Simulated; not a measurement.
`C=[C]([GaH2])[GaH][F]` + `C[SeH]` → `C[Se][GaH2]` + `C=[CH][GaH][F]`  (ligand exchange at a Ga–C bond)

Calculated with an electronic-structure code (gas phase, PBE0-D4/def2-TZVP geometries, no zero-point term in ΔE). CCSD(T)/CBS adds triple-zeta CCSD(T) − MP2 to the extrapolated MP2 energy (def2 sets, frozen cores). DFT in def2-TZVPP. B3LYP here is the variant with VWN-RPA as its local correlation; programs differ in this. For Ga, Se outer-core shells are correlated without core-valence functions, which leaves a few kJ/mol of doubt a bond. Scalar relativity is left out up to krypton. Each species was taken in one conformer, which may not be the lowest.

Is it downhill or uphill in electronic energy at CCSD(T)/CBS, and by how much? (Estimate.)

The calculation gave: Downhill: ΔE = -111.3 kJ/mol.

What do these levels give: revPBE-D4, r2SCAN-D4, B97M-V, B3LYP-D4, PBE0, r2SCANh, RPA@PBE/def2-TZVPP, MP2/def2-SVP, MP2/def2-TZVPP, SCS-MP2/def2-TZVPP, CCSD(T)/def2-TZVPP, MP2/CBS(def2)? (Estimate.)

Computed: revPBE-D4 -112.6, r2SCAN-D4 -117.5, B97M-V -114.0, B3LYP-D4 -114.1, PBE0 -117.6, r2SCANh -118.2, RPA@PBE/def2-TZVPP -102.7, MP2/def2-SVP -108.0, MP2/def2-TZVPP -109.5, SCS-MP2/def2-TZVPP -108.6, CCSD(T)/def2-TZVPP -109.4, MP2/CBS(def2) -111.4 kJ/mol.

Largest T1 diagnostic among the species: 0.014.

At CCSD(T), def2-SVP lies +3.1 kJ/mol from the extrapolated value and def2-TZVPP +1.9 kJ/mol. The D4 term adds +3.4 kJ/mol with B3LYP and +1.8 kJ/mol with PBE0; it sums over pairs of atoms, weighted by their polarisabilities, and B3LYP, whose exchange is more repulsive, gets the larger term. Leaving LDA and LC-ωPBE aside and taking each functional with its dispersion term where it has one, the values, not all of them listed here, spread over 7.3 kJ/mol, from r2SCAN0-D4 to ωB97X-V.

Wall-clock times of runs on species here (6 to 10 atoms): revPBE-D4/def2-TZVPP single point (4 runs), 1 to 3.3 s each on 2 to 4 threads; PBE0-D4/def2-TZVP vibrational analysis (4 runs), 43 to 91 s each on 2 to 4 threads, plus one NVIDIA H100 GPU for one of the runs. They ran on AMD EPYC 7R13 or Arm Neoverse V1 (where recorded). Some hosts and some GPUs were shared, so the times are rough. The program was a development build.
